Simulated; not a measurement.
Reactions of C₂H₆AlClO₂, SMILES `C[O][Al]([Cl])[O]C`.

Gas-phase electronic energies from the program, PBE0-D4/def2-TZVP geometries. CCSD(T)/CBS adds triple-zeta CCSD(T) − MP2 to the extrapolated MP2 energy (def2 sets, frozen cores). This one scheme is used for every species, atoms too. DFT in def2-TZVPP. B3LYP here is the variant with VWN-RPA as its local correlation; programs differ in this. Open shells (•) are unrestricted, without spin–orbit coupling. Spin–orbit coupling would lower the free atoms: a little for Al, C, Cl, O. Each species was taken in one conformer, which may not be the lowest.

| reaction | CCSD(T)/CBS(def2) (kJ/mol) |
| --- | --- |
| `C[O][Al]([Cl])[O]C` → `C[O][Al][O]C`• + Cl• | ? |
| `C[O][Al]([Cl])[O]C` → `[CH2]` (triplet) + `C[O][Al]([OH])[Cl]` | 374 |
| `C[O][Al]([Cl])[O]C` + `CB(N)N` → `CNB(C)N` + `C[O][Al]([OH])[Cl]` | -23 |
| `C[O][Al]([Cl])[O]C` + CH₃OH → `C[O][Al]([O]C)[O]C` + HCl | 34 |
| `C[O][Al]([Cl])[O]C` → Al• + 2 C• + Cl• + 6 H• + 2 O• | 4652 |
| `C[O][Al]([Cl])[O]C` → `C[O][Al][Cl]`• + `C[O]`• | 501 |
| `C[O][Al]([Cl])[O]C` + H–F → `C[O][Al]([F])[Cl]` + CH₃OH | ? |
| `C[O][Al]([Cl])[O]C` + `OB[SiH3]` → `COB[SiH3]` + `C[O][Al]([OH])[Cl]` | ? |
| `C[O][Al]([Cl])[O]C` + `CC(O)F` → `COC(C)F` + `C[O][Al]([OH])[Cl]` | -19 |
| `C[O][Al]([Cl])[O]C` + H₂ → `C[O][AlH][O]C` + HCl | 144 |

**Question.** Fill in the missing values. (Best estimate.)

**Answer.** Computed: `C[O][Al]([Cl])[O]C` → `C[O][Al][O]C`• + Cl•: +516.4 kJ/mol; `C[O][Al]([Cl])[O]C` + H–F → `C[O][Al]([F])[Cl]` + CH₃OH: -46.5 kJ/mol; `C[O][Al]([Cl])[O]C` + `OB[SiH3]` → `COB[SiH3]` + `C[O][Al]([OH])[Cl]`: -14.6 kJ/mol.

Largest T1 diagnostic: 0.019, for `C[O]`•.

Wall-clock times of runs on species here (2 to 16 atoms): PBE0-D4/def2-TZVPP single point (19 runs), 0.05 to 10 s each on 2 to 4 threads, plus one NVIDIA H100 GPU for 2 of the runs; PBE0-D4/def2-TZVP vibrational analysis (17 runs), 0.15 s to 3.9 min each on 2 to 4 threads, plus one NVIDIA H100 GPU for 2 of the runs. They ran on various AMD EPYC, Arm Neoverse and Intel Xeon processors (where recorded). Some hosts and some GPUs were shared, and the program was a development build.
